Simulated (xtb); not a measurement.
Someone meant to run GFN2-xTB run with xtb on I$_{3}$Ti, doublet, at a GFN2-xTB geometry (such geometries of metal compounds can be far from the true shape) (the multiplicity is a formal guess).

Here is a job for xtb.
```
$ xtb mol.xyz --gfn 2 --chrg 0 --uhf 1 --json

# file mol.xyz
5

Ti   -0.26398825    0.29094200    0.54074495
I    -1.96538900   -1.56820713   -0.23004499
I     0.02545701    2.17943500   -1.27450510
I     2.04951202   -0.73199625    1.28008992
```

It wrote (shortened):

```
########################################################################
[ERROR] Program stopped due to fatal error
-2- reading geometry input 'mol.xyz' failed
-1- Error: Atom number missmatch in xyz file
 --> mol.xyz:1:1
  |
1 | 5
  | ^ found 4 atoms in input
  |
########################################################################
```

**Question.** Find the mistake and give the fix.

**Answer.** The first line of the XYZ file counts one atom too many. The program stops before any SCF cycle: `-1- Error: Atom number missmatch in xyz file`. Mend: give the true count.
```diff
 # file mol.xyz
-5
+4
```
The mended run converges to -13.18559 Eh.
